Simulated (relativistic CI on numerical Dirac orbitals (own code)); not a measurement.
Calculated at this level of theory: Dirac-Coulomb-Breit CI, orbitals from a KLI potential per configuration, a model potential for QED, unscaled Slater integrals (own radial code, finite nucleus).

The strongest absorption lines from the ground level of an ion, among the configurations computed and to levels below about 2190 eV (vacuum wavelength in Å, gf): 8.5732 (2.2), 8.5868 (2.7), 8.6020 (4), 8.7962 (0.084), 9.2983 (0.92), 22.993 (2.9), 23.287 (1.4), 24.530 (0.23).

Q: Which ion is it?
A. Hs⁷³⁺
B. Mc⁷⁸⁺
C. Mc⁸⁰⁺
D. Md⁶⁶⁺

A: C. Mc⁸⁰⁺ has 35 electrons and the ground level 4s2.4p5 2P°_3/2; the strongest line goes to 4s2.4p4.4d 2D_5/2. The pattern of lines fixes the number of electrons, and along that sequence the line energies rise steadily with the charge (about as its square where n changes within one kind of shell, about linearly where n is kept but much faster in heavy ions where fine structure, which grows about as Z⁴, sets the gap, and irregularly where shells cross), which fixes Z. Configurations outside the model, such as inner-shell arrays, can give stronger lines. At this charge energies of transitions that change n are usually good to better than 1 %, and those within a shell (Δn = 0) to a few per cent.

LS names give the leading component of a level, which can be under half, so a name can repeat, a term be missing and a line seem to break the LS rules.

Time and hardware: the run behind this took 1.3 s on one thread of Arm Neoverse V2. The host was shared with other jobs.
